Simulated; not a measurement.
The numbers below are computed, except where a source is named.
Question: Rn+, configuration [Hg] 6p5. Code: a radial shooting solver on a logarithmic mesh with Libxc functionals. Model: Dirac Kohn-Sham, PBE, spin-unpolarised, spherical densities, finite nucleus; open shells fill j = l - 1/2 first; Fermi nuclear charge, rms radius 5.6915 fm.

Spin-orbit splittings of the eigenvalues, e(l+1/2) - e(l-1/2), with zeta = 2 splitting/(2l+1) and mean radii in bohr:

shell  occ.  splitting (eV)  zeta (eV)  <r> j=l-1/2  <r> j=l+1/2
2p        6            2750       1834      0.05103      0.06045
3p        6               ?          ?       0.1532       0.1703
3d       10           130.3      52.10       0.1475       0.1526
4p        6           156.4      104.2       0.3563       0.3915
4d       10           29.13      11.65       0.3924       0.4034
4f       14           7.041      2.012       0.4044       0.4102
5p        6           32.67      21.78       0.8115       0.8955
5d       10           4.423      1.769        1.057        1.092
6p        5           3.933      2.622        2.154        2.443

Estimate the 3p splitting.

Answer: 622.1 eV (zeta = 414.7 eV).

Timing: the calculation behind this took 0.15 s (wall time) on one thread (processor not recorded).
